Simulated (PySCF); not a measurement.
C₃H₄BrF. Atoms are numbered in the order given.

```xyz
9

F     -1.5162     2.2041     0.6799
C     -1.1468     1.1348    -0.0605
C     -1.7587    -0.1901     0.2471
C     -0.3251     0.0896     0.6010
Br     1.0995    -0.7594    -0.3398
H     -0.9332     1.3957    -1.1023
H     -2.4602    -0.2409     1.0844
H     -1.9750    -0.8606    -0.5884
H     -0.0857     0.2443     1.6556
```
Charge 0, spin multiplicity 1.

The structure is a stationary point at PBE0-D3(BJ)/def2-SVP.

All values below come from PBE/def2-TZVP in PySCF.

Atomic charges (e):

| atom | Löwdin | meta-Löwdin | IAO |
|---|---|---|---|
| F1 | 0.17 | ___ | -0.29 |
| C2 | -0.36 | 0.17 | 0.16 |
| C3 | -0.22 | ___ | -0.32 |
| C4 | -0.46 | ___ | -0.21 |
| Br5 | 0.29 | -0.06 | -0.02 |
| H6 | 0.14 | 0.13 | 0.16 |
| H7 | 0.15 | 0.14 | 0.17 |
| H8 | 0.14 | 0.14 | 0.17 |
| H9 | 0.15 | ___ | 0.18 |

Q: Some entries are withheld; supply them. (An estimate is asked for; the answer gives what the named calculation found.)

A: 
- F1, meta-Löwdin: -0.27
- C3, meta-Löwdin: -0.26
- C4, meta-Löwdin: -0.14
- H9, meta-Löwdin: 0.15

Q: Give the Mayer and Wiberg (Löwdin basis) orders of the bonds. (Estimate from the structure and the level; the computed values follow.)

A: 
| bond | Mayer | Wiberg |
|---|---|---|
| F1–C2 | 1.09 | 1.73 |
| C2–C3 | 0.96 | 1.27 |
| C2–C4 | 0.96 | 1.26 |
| C3–C4 | 0.98 | 1.27 |
| C4–Br5 | 1.03 | 1.59 |
| C2–H6 | 0.97 | 0.84 |
| C3–H7 | 0.93 | 0.85 |
| C3–H8 | 0.93 | 0.86 |
| C4–H9 | 0.94 | 0.83 |
